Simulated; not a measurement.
Spin states of RbI, started from a rough parent molecule geometry. Each multiplicity (1, 3) was relaxed separately, from its own r2SCANh/def2-TZVP with def2 ECPs geometry; that of the singlet:

```xyz
2

Rb    -1.0770    -0.7855    -0.9267
I      1.0770     0.7855     0.9267
```

Charge 0. Energies are electronic, without zero-point terms. Runs at multiplicity 5 are not shown (unconverged, doubtful or too high), so this orders the listed states alone. The multiplicity alone is fixed; the spatial state is the one that the search reached.

Results with frozen-core CCSD(T)/def2-TZVP with def2 ECPs (restricted for the singlet, unrestricted otherwise):

| state | ΔE (kcal/mol) | <S²> of the reference | point group | bonding | Hessian |
|---|---|---|---|---|---|
| singlet | 0.0 | 0.00 | C∞v | same bonds | minimum |
| triplet | 75.5 | 2.01 | C∞v | separated Rb + I (closest contact Rb···I 5.1 Å) | minimum |

- singlet: Distances (Å): Rb1–I2 3.259.
- triplet: Shortest distance (Å): Rb1···I2 5.10.

Frozen orbitals beyond the core potentials: 4. Spin–orbit coupling is left out, which matters for heavy atoms.
triplet: Which piece holds the spin is not read from the run.
